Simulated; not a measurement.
Values are calculated unless marked as measured or tabulated.
Species: a nucleus of charge 86.7 with 84 electrons. Configuration: [Hg] 6p4. Level of theory: scalar-relativistic Kohn-Sham, PBEsol, spin-polarised, spherical densities, finite nucleus; open shells are filled with parallel spins first (spin-orbit coupling, left out, can overturn this in heavy ions); Fermi nuclear charge, rms radius 5.6915 fm (a radial shooting solver on a logarithmic mesh with Libxc functionals).

Normalised radial functions P(r) = r R(r), r in bohr:

```
   r/bohr * 5p down, o 5d up, + 5d down (the largest magnitude, 1.28, reaches the edge; | marks zero, & curves that meet)
0.0007767                             &
0.0009042                             &
 0.001044                             &
 0.001216                             &
 0.001404                             &
 0.001634                             &
 0.001903                             &
 0.002197                             &
 0.002558                             &
 0.002954                             &
 0.003439                             &*
 0.003972                             &*
 0.004624                             &*
 0.005383                             &*
 0.006217                             &*
 0.007237                             & *
 0.008358                             & *
  0.00973                             &  *
  0.01124                             &  *
  0.01308                             &   *
  0.01523                             &    *
  0.01759                             |&    *
  0.02048                             |&    *
  0.02365                             |&     *
  0.02753                             | &     *
  0.03179                             | &     *
  0.03701                             |  &   *
  0.04309                             |   & *
  0.04976                             |    &
  0.05793                             | *   &
   0.0669                            *|      &
  0.07789                         *   |       &
  0.08995                     *       |        &
   0.1047                   *         |       &
   0.1219                  *          |      &
   0.1408                    *        |    &
   0.1639                        *    |&
   0.1893                          &  |*
   0.2204                     &       |       *
   0.2545                  &          |            *
   0.2963                &            |              *
   0.3449                 +o          |            *
   0.3983                     &       |      *
   0.4637                          * &|
   0.5355                *            |     o+
   0.6234       *                     |             &
     0.72  *                          |                   &
   0.8382  *                          |                      &
   0.9758      *                      |                       &
    1.127           *                 |                    &
    1.312                 *           |                &
    1.515                      *      |            &
    1.764                         *   |       +o
    2.037                           * |    &
    2.371                            *|  &
    2.761                             *&
    3.188                             &o
    3.712                             &
    4.287                             &
     4.99                             &
    5.763                             &
    6.709                             &
```

5p down: eigenvalue -164.00 eV, 3 radial nodes at r = 0.0645, 0.185, 0.445 bohr, <r> = 0.853 bohr, 90 % of the charge inside 1.22 bohr. 5d up: eigenvalue -79.506 eV, 2 radial nodes at r = 0.169, 0.473 bohr, <r> = 1.04 bohr, 90 % of the charge inside 1.54 bohr. 5d down: eigenvalue -79.193 eV, 2 radial nodes at r = 0.169, 0.473 bohr, <r> = 1.04 bohr, 90 % of the charge inside 1.53 bohr.

Cost: the run behind this needed 0.33 s of wall time on one thread (processor not recorded).
